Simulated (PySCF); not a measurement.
Geometry:
```json
{"atom": "O1", "x (Å)": "2.498", "y (Å)": "-0.695", "z (Å)": "-0.476"}
{"atom": "N2", "x (Å)": "1.959", "y (Å)": "0.254", "z (Å)": "0.046"}
{"atom": "O3", "x (Å)": "2.509", "y (Å)": "1.196", "z (Å)": "0.577"}
{"atom": "C4", "x (Å)": "0.529", "y (Å)": "0.289", "z (Å)": "0.047"}
{"atom": "C5", "x (Å)": "-0.331", "y (Å)": "1.224", "z (Å)": "0.548"}
{"atom": "C6", "x (Å)": "-1.628", "y (Å)": "0.718", "z (Å)": "0.253"}
{"atom": "C7", "x (Å)": "-1.430", "y (Å)": "-0.471", "z (Å)": "-0.396"}
{"atom": "O8", "x (Å)": "-0.119", "y (Å)": "-0.733", "z (Å)": "-0.522"}
{"atom": "H9", "x (Å)": "-0.048", "y (Å)": "2.142", "z (Å)": "1.055"}
{"atom": "H10", "x (Å)": "-2.586", "y (Å)": "1.174", "z (Å)": "0.490"}
{"atom": "H11", "x (Å)": "-2.106", "y (Å)": "-1.213", "z (Å)": "-0.811"}
```

Geometry: PBE0-D3(BJ)/def2-SVP; GIAO shifts from PySCF 2.14.0 with density-fitted response routines, gas phase, non-relativistic, averaged over equivalent atoms.

At PBE0/pcSseg-0 (78 basis functions, 4.9 s wall time on 1 thread of an Intel Xeon 6975P-C, shared host):
```csv
atoms,δ (ppm)
O1/O3,718.7
O8,312.6
N2,397.3
C4,173.5
C7,158.1
C6,125.1
C5,123.0
H11,7.62
H9,7.41
H10,6.81
```

References, each an isolated molecule treated in the same way: 17O (337.86 ppm) against H2O; NH3 for 15N (266.02 ppm); TMS for 13C (193.52 ppm), 1H (32.83 ppm).

Q: Predict the values at PBE0/pcSseg-2 on the same geometry.

A: 
```csv
atoms,δ at PBE0/pcSseg-2,change
O1/O3,606.1,-112.6
O8,299.6,-13.0
N2,383.1,-14.2
C4,163.0,-10.5
C7,152.0,-6.1
C6,121.5,-3.6
C5,120.8,-2.2
H11,7.46,-0.16
H9,7.50,+0.09
H10,6.74,-0.07
```

Referencing at the same level of theory: 17O (σ = 328.15 ppm) against H2O; NH3 for 15N (σ = 261.69 ppm); 13C (σ = 184.13 ppm), 1H (σ = 31.25 ppm) against TMS.

The largest change is at O1/O3 (oxygen bonded to N). Cost: 330 basis functions, 40 s wall time on 1 thread of an Intel Xeon 6975P-C, shared host. The order of the carbon signals is the same at both levels.

Unscaled 17O shifts of doubly bonded oxygen tend to come out too high, by tens of ppm or more. Experimental scales use liquid or dissolved standards, which lie at an offset from isolated NH3 (liquid NH3: subtract about 20 ppm) and H2O (liquid H2O: subtract about 36 ppm). Unscaled 15N shifts of sp2 nitrogen come out 20 to 40 ppm too high even then.
